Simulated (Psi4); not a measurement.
acetic acid (C₂H₄O₂), singlet, at a GFN2-xTB geometry. Base run: Psi4 1.11 with CAM-B3LYP/def2-TZVPD.

Input for Psi4:
```
memory 2 GB

molecule {
0 1
  C    -0.00315599    0.15499744    0.00211695
  O     0.17039265    1.34242476    0.01690963
  O    -1.22753391   -0.39207402    0.00355055
  H    -1.90744240    0.29943580    0.01779441
  C     1.07040744   -0.89412184   -0.01979608
  H     2.04770176   -0.42261924   -0.02046975
  H     0.96302272   -1.53432562    0.85236222
  H     0.95033928   -1.51055050   -0.90729357
}

set basis def2-tzvpd

energy('cam-b3lyp')
print_variables()
```

Each row names what was changed in the base input (with any setting that the change needs).

| change | ΔE vs base (mEh) | basis functions | orbitals kept | dipole (D) | SCF cycles |
|---|---|---|---|---|---|
| base | 0.000 | 190 | 190 | 1.89 | 8 |
| s_orthogonalization = symmetric | 0.000 | 190 | 190 | 1.89 | 8 |
| s_tolerance = 1e-4 (with s_orthogonalization canonical) | 0.062 | 190 | 187 | 1.89 | 8 |
| s_tolerance = 1e-5 (with s_orthogonalization canonical) | 0.027 | 190 | 189 | 1.89 | 8 |
| s_tolerance = 1e-6 (with s_orthogonalization canonical) | 0.000 | 190 | 190 | 1.89 | 8 |
| s_tolerance = 1e-3 (with s_orthogonalization canonical) | 0.655 | 190 | 178 | 1.89 | 8 |
| s_tolerance = 1e-2 (with s_orthogonalization canonical) | (withheld) | 190 | (withheld) | (withheld) | 8 |
| s_orthogonalization = partialcholesky | 0.000 | 190 | 190 | 1.89 | 8 |
| puream = off | (withheld) | (withheld) | (withheld) | 1.89 | 8 |

Problem. Some entries are withheld; supply them.

Solution. 
- s_tolerance = 1e-2 (with s_orthogonalization canonical), ΔE vs base (mEh): 5.345
- s_tolerance = 1e-2 (with s_orthogonalization canonical), orbitals kept: 164
- s_tolerance = 1e-2 (with s_orthogonalization canonical), dipole (D): 1.90
- puream = off, ΔE vs base (mEh): -2.022
- puream = off, basis functions: 214
- puream = off, orbitals kept: 214
